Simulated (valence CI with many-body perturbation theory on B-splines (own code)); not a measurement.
E1 transitions of Lv³⁴⁺

Method: valence CI with perturbative core correlation (CI+MBPT): four valence electrons over a frozen Dirac-Fock core [Xe] 4f14 5d10, a basis of 8 s, 8 p, 9 d, 9 f, 6 g, 3 h, 2 i functions for each j, with the one-electron correlation potential Σ1, the two-electron term Σ2, the three-electron term Σ3, Breit, model QED; selected CI, second order for the rest (own B-spline code, finite nucleus).

No measured spectrum was set against this ion. As an estimate, large intervals hold to a few tenths of a per cent, small ones and those within an open d or f shell to about a per cent. Core correlation moves these levels by up to 15000 cm⁻¹, and in measured spectra 5 to 20 % of such shifts remained as error; rates that hang on mixing are uncertain with them. The start configuration was taken from a lighter ion of the sequence.

Lines 1 to 50 of 111 in falling wavelength, among levels below 246900 cm⁻¹, chosen from the strongest by gf and those to the six lowest levels. Wavelengths and rates use the calculated energies. Electric multipoles are in the length gauge, E1 and E2 with the static RPA response of the core. Weak lines are less certain than strong ones. Lines between different terms over intervals too small for the method are left out, as are lines whose strength nearly cancels. The highest levels of a list are the least certain.

Levels are named by their leading jj configuration (3d3/2^4 stands for four electrons in 3d with j = 3/2), which in mixed levels can hold well under half, so a name can repeat and another be missing. Letters in brackets count levels of one name in rising energy.

| λ vac (Å) | Upper | Lower | A (s⁻¹) | S (a.u.) |
| --- | --- | --- | --- | --- |
| 17600 | (5f5/2^2 5f7/2^2) J=2 [c] | (5f5/2^3 6s) J=2 [b] | 4.72e+00 | 6.35e-05 |
| 13500 | (5f5/2^2 5f7/2^2) J=2 [a] | (5f5/2^3 6s) J=1 | 3.63e+00 | 2.21e-05 |
| 12340 | (5f5/2^2 5f7/2^2) J=1 | (5f5/2^3 6s) J=2 [a] | 1.38e+01 | 3.85e-05 |
| 10930 | (5f5/2^3 6s) J=2 [b] | (5f5/2^2 5f7/2^2) J=3 [a] | 5.31e+00 | 1.71e-05 |
| 9576 | (5f5/2^2 5f7/2^2) J=3 [b] | (5f5/2^3 6s) J=2 [b] | 6.18e+00 | 1.87e-05 |
| 8810 | (5f5/2^2 5f7/2 6s) J=6 | (5f5/2^2 5f7/2^2) J=6 [d] | 6.73e+00 | 2.95e-05 |
| 8675 | (5f5/2^3 6s) J=3 | (5f5/2^2 5f7/2^2) J=2 [b] | 9.64e+00 | 2.18e-05 |
| 7872 | (5f5/2^2 5f7/2 6s) J=5 | (5f5/2^2 5f7/2^2) J=6 [d] | 5.57e+01 | 1.48e-04 |
| 6052 | (5f5/2^2 5f7/2 6s) J=5 | (5f5/2^2 5f7/2^2) J=4 [d] | 1.39e+01 | 1.67e-05 |
| 5725 | (5f5/2^3 6s) J=3 | (5f5/2^2 5f7/2^2) J=3 [a] | 1.24e+02 | 8.01e-05 |
| 5417 | (5f5/2^2 5f7/2^2) J=2 [c] | (5f5/2^3 6s) J=2 [a] | 9.69e+01 | 3.80e-05 |
| 5377 | (5f5/2^2 5f7/2 6s) J=4 | (5f5/2^2 5f7/2^2) J=3 [d] | 3.11e+01 | 2.15e-05 |
| 5044 | (5f5/2^3 6s) J=2 [a] | (5f5/2^3 5f7/2) J=2 [c] | 1.22e+02 | 3.85e-05 |
| 5038 | (5f5/2^3 6s) J=2 [a] | (5f5/2^3 5f7/2) J=3 [c] | 5.11e+01 | 1.61e-05 |
| 4691 | (5f5/2^2 5f7/2 6s) J=4 | (5f5/2^2 5f7/2^2) J=5 [d] | 7.41e+01 | 3.40e-05 |
| 4477 | (5f5/2^2 5f7/2 6s) J=6 | (5f5/2^2 5f7/2^2) J=6 [c] | 1.81e+01 | 1.04e-05 |
| 4221 | (5f5/2^2 5f7/2 6s) J=5 | (5f5/2^2 5f7/2^2) J=6 [c] | 6.79e+01 | 2.77e-05 |
| 4157 | (5f5/2^2 5f7/2^2) J=2 [c] | (5f5/2^3 6s) J=1 | 3.74e+02 | 6.62e-05 |
| 3995 | (5f5/2^2 5f7/2^2) J=5 [a] | (5f5/2^3 6s) J=5 | 2.15e+01 | 7.43e-06 |
| 3983 | (5f5/2^2 5f7/2^2) J=4 [e] | (5f5/2^3 6s) J=3 | 2.12e+01 | 5.94e-06 |
| 3921 | (5f5/2^2 5f7/2^2) J=3 [d] | (5f5/2^3 6s) J=3 | 4.38e+02 | 9.13e-05 |
| 3920 | (5f5/2^3 6s) J=4 | (5f5/2^3 5f7/2) J=5 [b] | 1.02e+02 | 2.74e-05 |
| 3275 | (5f5/2^2 5f7/2 6s) J=6 | (5f5/2^2 5f7/2^2) J=6 [b] | 6.96e+01 | 1.57e-05 |
| 3136 | (5f5/2^2 5f7/2 6s) J=5 | (5f5/2^2 5f7/2^2) J=6 [b] | 7.01e+01 | 1.17e-05 |
| 3134 | (5f5/2^2 5f7/2 6s) J=6 | (5f5/2^2 5f7/2^2) J=5 [b] | 3.02e+01 | 5.96e-06 |
| 3065 | (5f5/2^3 6s) J=2 [b] | (5f5/2^3 5f7/2) J=3 [c] | 1.58e+02 | 1.12e-05 |
| 3006 | (5f5/2^2 5f7/2 6s) J=5 | (5f5/2^2 5f7/2^2) J=5 [b] | 1.19e+02 | 1.76e-05 |
| 2957 | (5f5/2^2 5f7/2^2) J=3 [d] | (5f5/2^3 6s) J=2 [b] | 1.06e+03 | 9.51e-05 |
| 2728 | (5f5/2^2 5f7/2^2) J=4 [a] | (5f5/2^3 6s) J=4 | 2.59e+02 | 2.34e-05 |
| 2694 | (5f5/2^3 6s) J=1 | (5f5/2^3 5f7/2) J=1 [b] | 1.76e+02 | 5.09e-06 |
| 2591 | (5f5/2^2 5f7/2^2) J=4 [b] | (5f5/2^3 6s) J=5 | 1.27e+02 | 9.83e-06 |
| 2589 | (5f5/2^2 5f7/2^2) J=5 [a] | (5f5/2^3 6s) J=4 | 5.35e+01 | 5.04e-06 |
| 2444 | (5f5/2^3 6s) J=3 | (5f5/2^3 5f7/2) J=2 [c] | 2.25e+02 | 1.14e-05 |
| 2442 | (5f5/2^3 6s) J=3 | (5f5/2^3 5f7/2) J=3 [c] | 4.76e+02 | 2.39e-05 |
| 2341 | (5f5/2^3 6s) J=2 [a] | (5f5/2^3 5f7/2) J=1 [b] | 1.47e+02 | 4.66e-06 |
| 2327 | (5f5/2^2 5f7/2^2) J=5 [b] | (5f5/2^3 6s) J=5 | 7.83e+02 | 5.36e-05 |
| 2319 | (5f5/2^2 5f7/2^2) J=2 [d] | (5f5/2^3 6s) J=2 [a] | 9.21e+02 | 2.83e-05 |
| 2255 | (5f5/2^2 5f7/2^2) J=6 [b] | (5f5/2^3 6s) J=5 | 9.03e+01 | 6.64e-06 |
| 2167 | (5f5/2^2 5f7/2^2) J=3 [c] | (5f5/2^3 6s) J=2 [a] | 1.65e+02 | 5.80e-06 |
| 2147 | (5f5/2^2 5f7/2^2) J=4 [c] | (5f5/2^3 6s) J=5 | 1.64e+02 | 7.23e-06 |
| 2146 | (5f5/2^2 5f7/2^2) J=3 [d] | (5f5/2^3 6s) J=2 [a] | 2.16e+02 | 7.36e-06 |
| 2138 | (5f5/2^2 5f7/2 6s) J=4 | (5f5/2^2 5f7/2^2) J=5 [b] | 6.01e+02 | 2.61e-05 |
| 2052 | (5f5/2^2 5f7/2^2) J=2 [d] | (5f5/2^3 6s) J=1 | 1.56e+02 | 3.33e-06 |
| 1916 | (5f5/2^2 5f7/2^2) J=4 [b] | (5f5/2^3 6s) J=4 | 2.10e+02 | 6.56e-06 |
| 1903 | (5f5/2^2 5f7/2^2) J=6 [c] | (5f5/2^3 6s) J=5 | 3.00e+02 | 1.33e-05 |
| 1874 | (5f5/2^3 6s) J=3 | (5f5/2^3 5f7/2) J=4 [c] | 3.83e+02 | 8.72e-06 |
| 1773 | (5f5/2^3 6s) J=4 | (5f5/2^3 5f7/2) J=4 [a] | 4.67e+02 | 1.16e-05 |
| 1745 | (5f5/2^2 5f7/2^2) J=0 [b] | (5f5/2^3 6s) J=1 | 1.31e+03 | 3.43e-06 |
| 1675 | (5f5/2^2 5f7/2^2) J=4 [d] | (5f5/2^3 6s) J=5 | 2.81e+03 | 5.86e-05 |
| 1662 | (5f5/2^2 5f7/2^2) J=4 [c] | (5f5/2^3 6s) J=4 | 2.52e+02 | 5.13e-06 |

The calculation behind this took 5.3 min of wall time on one thread of Intel Xeon 6975P-C (Granite Rapids). The host was shared with other jobs, which can slow a run.
